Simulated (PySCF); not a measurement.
Several species in one continuum solvent.

Level: CAM-B3LYP/def2-SVPD in PySCF, non-relativistic, each on one gas-phase PBE0-D3(BJ)/def2-SVP geometry that isn't relaxed in the solvent. The solvent is an IEF-PCM continuum (van der Waals radii × 1.2). The model holds no explicit solvent molecules, cavitation or dispersion.

Problem. Order them by E(solvent) − E(gas) in benzene (ε = 2.271), most negative first (kcal/mol).
A. `[O:1]=[C:2]1[CH2:3][CH2:4][O:5][CH2:6][CH2:7]1` with O1–C2–C3–C4 -132°, C2–C3–C4–O5 -53°, C3–C4–O5–C6 62°, C4–O5–C6–C7 -62°
B. `[CH2:1]=[CH:2][C:3]#[C:4][CH:5]1[CH2:6][CH2:7][CH2:8]1` with C4–C5–C6–C7 -143°, C5–C6–C7–C8 20°, C6–C7–C8–C5 -20°, C4–C5–C8–C7 143°
C. `[F:1][C@@H:2]1[CH2:3][CH2:4][CH2:5][O:6][CH2:7][C@H:8]1[F:9]` with F1–C2–C3–C4 155°, C2–C3–C4–C5 67°, C3–C4–C5–O6 -55°, C4–C5–O6–C7 80°

Solution. A (-3.5), C (-3.3), B (-1.4).

```tsv
SMILES	charge	ΔE (kcal/mol)	polarisation term (kcal/mol)	HOMO shift (eV)	dipole gas (D)	dipole solvent (D)	atoms	lowest singlet, gas (eV)	lowest singlet, solvent (eV)
O=C1CCOCC1	0	-3.5	-3.8	-0.02	1.94	2.21	15	4.34	4.41
F[C@@H]1CCCOC[C@H]1F	0	-3.3	-3.5	+0.12	3.73	4.19	19	7.50	7.53
C=CC#CC1CCC1	0	-1.4	-1.4	-0.04	0.69	0.78	18	5.20	5.22
```

The polarisation term is half the interaction of the solute with the induced surface charges. Singlets are vertical TDDFT energies (frozen core, non-equilibrium response), the lowest in each medium.

Timing: 6 timed runs behind this (TDDFT CAM-B3LYP/def2-SVPD; inputs of 15 to 19 atoms) needed 42 s to 3.2 min of wall time each (median 1.8 min), on one thread (processor not recorded).
